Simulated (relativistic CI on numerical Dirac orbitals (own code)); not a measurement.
Computed by Dirac-Coulomb-Breit CI, KLI orbitals optimised for each configuration, model QED (radiative potential, 1s self-energy scaled to tabulated hydrogen-like ionisation energies), unscaled Slater integrals (own radial code, finite nucleus).

Configuration list (outside the closed core [Ar] 3d10): 4s²4p⁶4d⁸, 4s²4p⁶4d⁷4f, 4s²4p⁵4d⁹, 4s²4p⁵4d⁸4f, 4s4p⁶4d⁹, 4s4p⁶4d⁸4f, 4s²4p⁶4d⁷5s, 4s²4p⁶4d⁶4f5s, 4s²4p⁶4d⁷5p, 4s²4p⁵4d⁸5s, 4s²4p⁶4d⁷5f, 4s²4p⁶4d⁶5s5p, 4p⁶4d⁹4f, 4s²4p⁶4d⁷6p, 4s4p⁶4d⁸5p, 4p⁶4d⁹5p, 4p⁶4d¹⁰, 4p⁵4d¹⁰4f, 4p⁶4d⁹5s, 4p⁵4d¹⁰5s, 4p⁵4d⁹4f5s. Double excitations out of closed p, d and f shells are left out; levels of such configurations are missing from the list, as are those of other unlisted configurations, and high levels can miss mixing partners.

At this charge energies of transitions that change n are usually good to better than 1 %, and those within a shell (Δn = 0) to a few per cent.

Outline of the computed level scheme of Md LVIII. Lowest level of each configuration: 4s²4p⁶4d⁸ ³F4 at 0.000 eV; 4s²4p⁶4d⁷4f ³G°4 at 321.700 eV; 4s²4p⁵4d⁹ ³F°4 at 382.501 eV.

Some strong electric-dipole decays among the lowest 45 levels: 4s²4p⁶4d⁷4f ³G°5 → 4s²4p⁶4d⁸ ³F4 (7.2e+11 s⁻¹); 4s²4p⁶4d⁷4f ³F°3 → 4s²4p⁶4d⁸ ¹D2 (6.8e+11 s⁻¹); 4s²4p⁵4d⁹ ¹D°2 → 4s²4p⁶4d⁸ ¹D2 (6.8e+11 s⁻¹); 4s²4p⁵4d⁹ ³F°4 → 4s²4p⁶4d⁸ ³F4 (5.7e+11 s⁻¹); 4s²4p⁵4d⁹ ³D°3 → 4s²4p⁶4d⁸ ³F4 (4.4e+11 s⁻¹); 4s²4p⁶4d⁷4f ³P°1 → 4s²4p⁶4d⁸ ¹D2 (2.2e+11 s⁻¹); 4s²4p⁶4d⁷4f ³F°3 → 4s²4p⁶4d⁸ ³F4 (1.2e+11 s⁻¹); 4s²4p⁵4d⁹ ³D°3 → 4s²4p⁶4d⁸ ¹D2 (1.2e+11 s⁻¹).

LS names give the leading component of a level, which can be under half, so a name can repeat, a term be missing and a line seem to break the LS rules.

Time and hardware: the calculation behind this needed 4.5 s of wall time on one thread of Intel Xeon Platinum 8259CL (Skylake/Cascade Lake). The host was shared with other jobs.
